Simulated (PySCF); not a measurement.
Predicted microwave data (PBE0/pcSseg-1 in PySCF (dipole) on a GFN2-xTB geometry, gas phase) for one isomer of C7H10F2:

```
Rotational constants : A = 2480, B = 952.9, C = 808.5 MHz
Dipole components    : |μa| = 1.29 D, |μb| = 1.51 D, |μc| = 0.57 D
Inertial defect      : -109.06 u·Å²
κ                    : -0.83
```

Question: Which candidate fits, each taken in the one conformer that was computed?
A. `[CH3:1]/[CH:2]=[C:3]1/[CH2:4][CH2:5][C@@H:6]1[CH:7]([F:8])[F:9]` with C5–C6–C7–F8 179°
B. `[F:1][C@@H:2]1[CH2:3][CH2:4][C:5]2([CH2:6][CH2:7]2)[C@H:8]1[F:9]` with F1–C2–C3–C4 -83°, C2–C3–C4–C5 -37°, C3–C4–C5–C6 -118°, C4–C5–C6–C7 -111°
C. `[CH2:1]=[CH:2][C@@H:3]([CH3:4])[C:5](=[CH2:6])[CH:7]([F:8])[F:9]` with C1–C2–C3–C4 120°, C2–C3–C5–C6 -107°, C3–C5–C7–F8 -174°
D. `[CH2:1]=[C:2]=[CH:3][CH2:4][C@H:5]([CH3:6])[CH:7]([F:8])[F:9]` with C2–C3–C4–C5 -115°, C3–C4–C5–C6 -174°, C4–C5–C7–F8 -173°
E. `[CH2:1]=[CH:2][CH2:3][CH2:4]/[CH:5]=[CH:6]/[CH:7]([F:8])[F:9]` with C1–C2–C3–C4 121°, C2–C3–C4–C5 66°, C3–C4–C5–C6 -121°, C5–C6–C7–F8 -119°
F. `F[C@@H]1[C@H]2CC[C@]1(F)CC2`

Answer: D. It is C=C=CC[C@H](C)C(F)F, an asymmetric top, point group C1. The candidates at the same level (rigid rotor, commonest isotopes):

```tsv
SMILES	A (MHz)	B (MHz)	C (MHz)	μa (D)	μb (D)	μc (D)	Δ (u·Å²)	point group	rotor
C=C[C@@H](C)C(=C)C(F)F	2130	1165	938.9	2.21	0.47	0.73	-132.69	C1	asymmetric top
F[C@@H]1CCC2(CC2)[C@H]1F	2443	1415	1175	0.77	1.20	0.63	-133.63	C1	asymmetric top
C/C=C1/CC[C@@H]1C(F)F	2022	1432	894.2	1.76	1.31	0.39	-37.77	C1	asymmetric top
F[C@@H]1[C@H]2CC[C@]1(F)CC2	2071	1925	1517	2.62	1.13	0.04	-173.28	C1	asymmetric top
C=CCC/C=C/C(F)F	2828	700.9	623.5	1.23	1.63	1.38	-89.17	C1	near-prolate asymmetric top
C=C=CC[C@H](C)C(F)F	2480	952.9	808.5	1.29	1.51	0.57	-109.06	C1	asymmetric top
```

`C=C[C@@H](C)C(=C)C(F)F` has B 22 % too high; `C/C=C1/CC[C@@H]1C(F)F` has B 50 % too high; `F[C@@H]1CCC2(CC2)[C@H]1F` has B 49 % too high; `C=CCC/C=C/C(F)F` has B 26 % too low; `F[C@@H]1[C@H]2CC[C@]1(F)CC2` has B 102 % too high. No structure here is proved a minimum.

Time and hardware: 6 timed runs behind this (PBE0/pcSseg-1 NMR shielding; inputs of 19 atoms) needed 62 s to 1.8 min of wall time each (median 75 s), on one thread of Arm Neoverse N1 or Intel Xeon at 2.7 GHz. The hosts were shared, so the times are rough.
